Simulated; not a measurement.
Ds, configuration [Rn] 5f14 6d9 7p1 (a chosen configuration; the ground configuration is not known). Calculated with a radial shooting solver on a logarithmic mesh with Libxc functionals: Dirac Kohn-Sham, BLYP, spin-unpolarised, spherical densities, point nucleus; open shells fill j = l - 1/2 first.

Normalised radial functions P(r) = r R(r) (large component), r in bohr:

r,6p1/2,6p3/2,7p3/2
0.0004582,0.0241,0.0007,0.0001
0.0007585,0.0337,0.0017,0.0003
0.001256,0.0480,0.0042,0.0008
0.002078,0.0698,0.0100,0.0019
0.00344,0.1032,0.0233,0.0045
0.005695,0.1521,0.0514,0.0100
0.009502,0.2136,0.1045,0.0204
0.01573,0.2518,0.1776,0.0346
0.02604,0.1760,0.2150,0.0419
0.0431,-0.1016,0.0813,0.0158
0.07135,-0.3411,-0.2266,-0.0442
0.1181,0.0600,-0.1689,-0.0326
0.1955,0.4403,0.3740,0.0729
0.3236,-0.4774,-0.0995,-0.0214
0.5357,-0.1452,-0.4708,-0.0858
0.8867,1.1518,0.7676,0.1538
1.48,0.6538,0.8838,0.0478
2.449,0.0827,0.2248,-0.3168
4.054,0.0018,0.0138,-0.4635
6.711,0.0000,0.0001,-0.3219
11.11,0.0000,0.0000,-0.1109
18.39,0.0000,0.0000,-0.0151

6p1/2: eigenvalue -83.004 eV, 4 radial nodes at r = 0.0370, 0.113, 0.260, 0.561 bohr, <r> = 1.05 bohr, 90 % of the charge inside 1.50 bohr. 6p3/2: eigenvalue -46.267 eV, 4 radial nodes at r = 0.0497, 0.138, 0.308, 0.664 bohr, <r> = 1.30 bohr, 90 % of the charge inside 1.86 bohr. 7p3/2 (empty): eigenvalue -1.109 eV, 5 radial nodes at r = 0.0497, 0.138, 0.306, 0.650, 1.58 bohr, <r> = 5.25 bohr, 90 % of the charge inside 8.30 bohr.

Cost: the calculation behind this took 0.27 s (wall time) on one thread (processor not recorded).
